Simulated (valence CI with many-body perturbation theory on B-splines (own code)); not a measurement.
Hs4+: calculated level list

Computed by valence CI with perturbative core correlation (CI+MBPT): four valence electrons over a frozen Dirac-Fock core [Rn] 5f14, a basis of 7 s, 7 p, 8 d, 6 f, 4 g, 1 h functions for each j, with the one-electron correlation potential Σ1 (screened to all orders), the two-electron term Σ2, the three-electron term Σ3, Breit, model QED; selected single and double excitations, second order for the rest (own B-spline code, finite nucleus).

No measured spectrum was set against this ion. As an estimate, terms of the open shell hold to 2 to 4 % of their energy, and close levels can change places; different configurations can be misplaced against each other by 1,000 to 8,000 cm⁻¹. Among the levels kept, up to 330 cm⁻¹ of a level comes from second order outside the variational space, and about a tenth of that is noise between levels of different J, which matters for small intervals.

Levels 91 to 135 of 209, with energies above the lowest level, (6d3/2^4) J=0. "Leading %" is the weight of the configuration and term that name the level; weights of strongly mixed levels are sums over their largest components and can fall short. In the jj column 3d3/2^4 stands for four electrons in 3d with j = 3/2. Lifetimes count E1, E2, E3, M1 and M2 decay at the calculated energies, and are blank where another channel may lead or the interval is too uncertain; long ones can be off by a factor of two.

| No. | Configuration | Term | J | E (eV) | Leading % | Lifetime | Leading jj |
| --- | --- | --- | --- | --- | --- | --- | --- |
| 91 | 6d³7p | ⁵P° | 1 | 15.506 | 24 | 392 ps | 6d3/2^2 6d5/2 7p1/2 (81 %) |
| 92 | 6d³7p | ³F° | 4 | 15.671 | 30 | 427 ps | 6d3/2^2 6d5/2 7p1/2 (84 %) |
| 93 | 6d²7s² | ¹D | 2 | 15.864 | 37 | 585 μs | 6d5/2^2 7s^2 (70 %) |
| 94 | 6d²7s7p | ⁵G° | 3 | 16.030 | 25 | 1.24 ns | 6d3/2^2 7s 7p1/2 (66 %) |
| 95 | 6d³7p | ⁵P° | 2 | 16.460 | 17 | 509 ps | 6d3/2^2 6d5/2 7p1/2 (46 %) |
| 96 | 6d³7p | ³D° | 3 | 16.743 | 19 | 594 ps | 6d3/2 6d5/2^2 7p1/2 (65 %) |
| 97 | 6d²7s7p | ⁵F° | 1 | 16.769 | 39 | 437 ps | 6d3/2^2 7s 7p1/2 (72 %) |
| 98 | 6d³7p | ³H° | 4 | 16.840 | 32 | 659 ps | 6d3/2 6d5/2^2 7p1/2 (87 %) |
| 99 | 6d³7p | ⁵D° | 0 | 16.883 | 38 | 738 ps | 6d3/2 6d5/2^2 7p1/2 (54 %) |
| 100 | 6d²7s7p | ⁵F° | 2 | 16.965 | 18 | 513 ps | 6d3/2^2 7s 7p1/2 (48 %) |
| 101 | 6d³7p | ⁵D° | 3 | 17.057 | 20 | 456 ps | 6d3/2^2 6d5/2 7p1/2 (45 %) |
| 102 | 6d³7p | ⁵D° | 1 | 17.217 | 35 | 545 ps | 6d3/2 6d5/2^2 7p1/2 (79 %) |
| 103 | 6d³7p | ³I° | 5 | 17.320 | 33 | 666 ps | 6d3/2 6d5/2^2 7p1/2 (88 %) |
| 104 | 6d³7p | ³F° | 2 | 17.455 | 24 | 731 ps | 6d3/2 6d5/2^2 7p1/2 (74 %) |
| 105 | 6d³7p | ³H° | 4 | 17.573 | 29 | 402 ps | 6d3/2 6d5/2^2 7p1/2 (84 %) |
| 106 | 6d³7p | ³P° | 0 | 17.605 | 38 | 241 ps | 6d3/2^3 7p3/2 (55 %) |
| 107 | 6d³7p | ⁵F° | 1 | 17.904 | 27 | 217 ps | 6d3/2^3 7p3/2 (41 %) |
| 108 | 6d³7p | ³P° | 2 | 17.953 | 19 | 516 ps | 6d3/2 6d5/2^2 7p1/2 (49 %) |
| 109 | 6d²7s7p | ⁵D° | 0 | 18.027 | 51 | 191 ps | 6d3/2^2 7s 7p1/2 (48 %) |
| 110 | 6d²7s7p | ⁵G° | 3 | 18.064 | 19 | 645 ps | 6d3/2 6d5/2 7s 7p1/2 (66 %) |
| 111 | 6d³7p | ³G° | 3 | 18.092 | 22 | 191 ps | 6d3/2^3 7p3/2 (67 %) |
| 112 | 6d³7p | ³D° | 1 | 18.111 | 24 | 203 ps | 6d3/2 6d5/2^2 7p1/2 (55 %) |
| 113 | 6d²7s² | ¹S | 0 | 18.120 | 67 | 32.9 μs | 6d5/2^2 7s^2 (76 %) |
| 114 | 6d³7p | ³I° | 6 | 18.224 | 41 | 607 ps | 6d3/2 6d5/2^2 7p1/2 (96 %) |
| 115 | 6d³7p | ⁵F° | 2 | 18.299 | 23 | 145 ps | 6d3/2^3 7p3/2 (73 %) |
| 116 | 6d³7p | ³G° | 3 | 18.344 | 24 | 365 ps | 6d3/2 6d5/2^2 7p1/2 (55 %) |
| 117 | 6d²7s7p | ⁵G° | 4 | 18.347 | 28 | 1.03 ns | 6d3/2 6d5/2 7s 7p1/2 (54 %) |
| 118 | 6d²7s7p | ⁵F° | 2 | 18.402 | 17 | 419 ps | 6d3/2 6d5/2 7s 7p1/2 (40 %) |
| 119 | 6d³7p | ³G° | 5 | 18.481 | 46 | 429 ps | 6d3/2 6d5/2^2 7p1/2 (88 %) |
| 120 | 6d²7s7p | ⁵D° | 1 | 18.499 | 46 | 287 ps | 6d3/2^2 7s 7p1/2 (48 %) |
| 121 | 6d³7p | ³D° | 3 | 18.714 | 31 | 422 ps | 6d3/2 6d5/2^2 7p1/2 (67 %) |
| 122 | 6d²7s7p | ⁵G° | 4 | 18.735 | 19 | 674 ps | 6d3/2 6d5/2 7s 7p1/2 (44 %) |
| 123 | 6d²7s7p | ⁵P° | 1 | 19.052 | 30 | 452 ps | 6d3/2 6d5/2 7s 7p1/2 (68 %) |
| 124 | 6d³7p | ³D° | 3 | 19.130 | 18 | 368 ps | 6d3/2 6d5/2^2 7p1/2 (48 %) |
| 125 | 6d²7s7p | ⁵D° | 2 | 19.285 | 18 | 483 ps | 6d3/2 6d5/2 7s 7p1/2 (47 %) |
| 126 | 6d³7p | ³F° | 2 | 19.368 | 21 | 492 ps | 6d3/2 6d5/2^2 7p1/2 (44 %) |
| 127 | 6d³7p | ⁵G° | 5 | 19.514 | 15 | 847 ps | 6d3/2 6d5/2 7s 7p1/2 (51 %) |
| 128 | 6d³7p | ⁵G° | 4 | 19.622 | 17 | 358 ps | 6d3/2 6d5/2 7s 7p1/2 (35 %) |
| 129 | 6d³7p | ⁵D° | 1 | 19.635 | 34 | 198 ps | 6d3/2^2 6d5/2 7p3/2 (66 %) |
| 130 | 6d³7p | ⁵D° | 2 | 19.815 | 23 | 221 ps | 6d3/2^2 6d5/2 7p3/2 (59 %) |
| 131 | 6d³7p | ³G° | 3 | 19.833 | 19 | 368 ps | 6d3/2 6d5/2 7s 7p1/2 (35 %) |
| 132 | 6d³7p | ⁵F° | 4 | 19.844 | 21 | 208 ps | 6d3/2^2 6d5/2 7p3/2 (57 %) |
| 133 | 6d³7p | ³D° | 1 | 19.884 | 26 | 242 ps | 6d3/2^2 6d5/2 7p3/2 (25 %) |
| 134 | 6d²7s7p | ⁵D° | 2 | 19.924 | 21 | 381 ps | 6d3/2 6d5/2 7s 7p1/2 (56 %) |
| 135 | 6d³7p | ⁵F° | 3 | 19.995 | 25 | 185 ps | 6d3/2^2 6d5/2 7p3/2 (57 %) |

Where two levels of one J and parity lie close, their mixing, g and order are uncertain.

Cost: the run behind this took 12 min on one thread of Arm Neoverse N1. The host was shared with other jobs.
